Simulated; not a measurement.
Someone proposes this structure and relaxes it. H8Si4 (intended: SMILES [SiH2]1[SiH2][SiH2][SiH2]1), all coordinates scaled by 1.40.

```xyz
12

Si     0.5549     0.1866     2.1315
Si     2.0606     0.5464    -0.5843
Si    -0.5549    -0.1866    -2.1315
Si    -2.0606    -0.5464     0.5843
H      1.2841    -1.4031     3.2166
H      0.3756     1.9612     3.1586
H      3.5359    -0.8651    -0.8448
H      2.6273     2.4993    -0.9028
H     -0.3756    -1.9612    -3.1586
H     -1.2842     1.4031    -3.2166
H     -2.6273    -2.4993     0.9028
H     -3.5358     0.8651     0.8448
```
Charge 0, spin multiplicity 1.

The numbers are results of PBE0-D3(BJ)/def2-TZVP, restricted, not measurements.

After 9 energy evaluations the energy has fallen by 1521.5 kJ/mol and the intended bonds are there. Against the start: Newly counted as bonds: Si1–Si2 (3.13 → 2.36 Å), Si1–Si4 (3.13 → 2.36 Å), Si1–H5 (2.06 → 1.49 Å), Si1–H6 (2.06 → 1.49 Å), Si2–Si3 (3.13 → 2.36 Å), Si2–H7 (2.06 → 1.49 Å), Si2–H8 (2.06 → 1.49 Å), Si3–Si4 (3.13 → 2.36 Å), and Si3–H9, Si3–H10, Si4–H11 and Si4–H12 (each 2.06 → 1.49 Å). The end point (D4h): first-order saddle, 74i cm⁻¹. The lowest imaginary mode puckers the ring and moves mainly the hydrogens, all eight alike. The symmetry of the start probably held the run here.
Pushed off the saddle, the structure relaxes by a further 6.89 kJ/mol and now the bonds are those of the previous point (now against before: another conformation, Si–Si–Si–Si torsions 27° against 0°). The end point (D2d): minimum.

Final geometry:
Distances (Å): Si1–Si2 2.351, Si1–Si4 2.351, Si1–H5 1.487, Si1–H6 1.490, Si2–Si3 2.351, Si2–H7 1.490, Si2–H8 1.487, Si3–Si4 2.351, Si3–H9 1.487, Si3–H10 1.490, Si4–H11 1.490, Si4–H12 1.487; angles (°): Si2–Si1–Si4 86.6, Si2–Si1–H5 120.1, Si2–Si1–H6 109.3, Si4–Si1–H5 120.1, Si4–Si1–H6 109.3, H5–Si1–H6 109.3, Si1–Si2–Si3 86.6, Si1–Si2–H7 109.3, Si1–Si2–H8 120.1, Si3–Si2–H7 109.3, Si3–Si2–H8 120.1, H7–Si2–H8 109.3, Si2–Si3–Si4 86.6, Si2–Si3–H9 120.1, Si2–Si3–H10 109.3, Si4–Si3–H9 120.1, Si4–Si3–H10 109.3, H9–Si3–H10 109.3, Si1–Si4–Si3 86.6, Si1–Si4–H11 109.3, Si1–Si4–H12 120.1, Si3–Si4–H11 109.3, Si3–Si4–H12 120.1, H11–Si4–H12 109.3.

Bonds are judged by distance (1.2 times the sum of covalent radii, 1.32 for bridging hydrogen, 1.5 where pieces are held stiffly; atoms across a flat four-ring of two O, N, S or halogen bridges, and doubly bridged s-block atoms, are not joined).
